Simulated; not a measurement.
Values are calculated unless marked as measured or tabulated.
Neutral californium, configuration [Rn] 5f10 7s2. Level of theory: scalar-relativistic Kohn-Sham, PBE, spin-polarised, spherical densities, point nucleus; open shells are filled with parallel spins first (spin-orbit coupling, left out, can overturn this in heavy ions); hard spherical wall at 2 bohr (a radial shooting solver on a logarithmic mesh with Libxc functionals).

Normalised radial functions P(r) = r R(r), r in bohr:

```
   r/bohr * 6s down, o 6p up (the largest magnitude, 1.18, reaches the edge; | marks zero, & curves that meet)
0.0005809                             o *
0.0007565                             o *
 0.000985                             o *
 0.001283                             o *
  0.00167                             o  *
 0.002175                             o  *
 0.002809                             o  *
 0.003658                             |o  *
 0.004763                             |o  *
 0.006202                             |o *
 0.008076                             | o*
  0.01043                             | *o
  0.01358                             *   o
  0.01769                           * |    o
  0.02303                         *   |    o
  0.02999                        *    |    o
  0.03905                        *    |   o
  0.05045                           * |o
  0.06569                          o  |  *
  0.08553                      o      |      *
   0.1114                      o      |      *
    0.145                           o *
   0.1888                     *       |     o
   0.2439                   *         |          o
   0.3176                            *|    o
   0.4136                     o       |           *
   0.5386             o               |             *
   0.7013                     o      *|
   0.9132          *                  |          o
     1.18  *                          |                        o
    1.536         *                   |                       o
        2                             &
```

6s down: eigenvalue 12.520 eV, 5 radial nodes at r = 0.0136, 0.0570, 0.147, 0.322, 0.693 bohr, <r> = 1.17 bohr, 90 % of the charge inside 1.57 bohr. 6p up: eigenvalue 54.562 eV, 4 radial nodes at r = 0.0547, 0.155, 0.354, 0.791 bohr, <r> = 1.24 bohr, 90 % of the charge inside 1.64 bohr.

Timing: the calculation behind this needed 0.43 s (wall time) on one thread (processor not recorded).
